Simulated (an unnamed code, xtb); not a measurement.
One start relaxed at several levels (xtb for GFN2-xTB, else the unnamed code in def2-TZVP with def2 ECPs; the unnamed code runs restricted): HfF2Cl2, start shape: square planar, trans Cl/F, Cl/F.

```xyz
5

Hf    -0.0937     0.0849    -0.0386
F     -0.2209     1.8578    -1.6660
F     -2.3821     0.5001     0.5925
Cl     0.0581    -2.0319     1.9044
Cl     2.6386    -0.4108    -0.7923
```
Charge 0, spin multiplicity 1.

The start has about C2v symmetry, which a relaxation tends to keep; saddle points are then followed down their imaginary modes, and whether a run stops on one can hang on numerical noise. Bonds are judged by distance (1.2 times the sum of covalent radii, 1.32 for bridging hydrogen, 1.5 where pieces are held stiffly; atoms across a flat four-ring of two O, N, S or halogen bridges, and doubly bridged s-block atoms, are not joined).

| level | first stationary point | lowering from it (kcal/mol) | final structure | point group | Cl–Hf bonds (Å) | F–Hf bonds (Å) | lowest mode (cm⁻¹) | rough cost (core-s, shared machine) |
|---|---|---|---|---|---|---|---|---|
| GFN2-xTB | saddle of order 2, 63i, 41i cm⁻¹ | 15.9 | same bonds, four-coordinate with largest angles of 158° and 102°, trans Cl/Cl | C2v | 2.273 | 1.855 | 42 | - |
| PBE | saddle of order 1 or more (150i, 21i cm⁻¹; values under 40i may be noise) | 50.6 | same bonds, tetrahedral | C2v | 2.343 | 1.901 | 97 | 200 |
| PBE0 | first-order saddle, 150i cm⁻¹ | 50.6 | same bonds, tetrahedral | C2v | 2.332 | 1.886 | 99 | 400 |

Spin–orbit coupling is left out, which matters for heavy atoms.
